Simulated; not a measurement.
Question: Charge is removed step by step from the 2s down level of No, starting from [He] 2s(up 1, down 1) 2p6 3s2 3p6 3d10 4s2 4p6 4d10 4f14 5s2 5p6 5d10 5f14 6s2 6p6 7s2. Level of theory: scalar-relativistic Kohn-Sham, r2SCAN, spin-polarised, spherical densities, finite nucleus; meta-GGA in the generalised Kohn-Sham scheme; Fermi nuclear charge, rms radius 5.9 fm (estimated from 0.836 A^(1/3) + 0.57 fm) (a radial shooting solver on a logarithmic mesh with Libxc functionals). At the starting occupation the eigenvalue is -29283 eV. Estimate the energy to remove one whole electron from this level, the eigenvalue at the end, and how far E(n) bends from a straight line.

Answer: Delta-SCF 29373 eV; final eigenvalue -29593 eV; the deviation from the straight line is -39.660 eV at 0.5 electron removed, the largest on the grid computed. Slater's transition state (half an electron removed) gives 29439 eV. Integrating minus the eigenvalue over the occupation (Janak's theorem) gives 29439 eV. In this scalar-relativistic scheme the density is built from large components alone, so the theorem holds only approximately. The mean slope of the eigenvalue, de/dn, is 310 eV per electron.

Time and hardware: 5 timed runs behind this needed 0.31 to 0.36 s of wall time each (median 0.32 s), on one thread (processor not recorded).
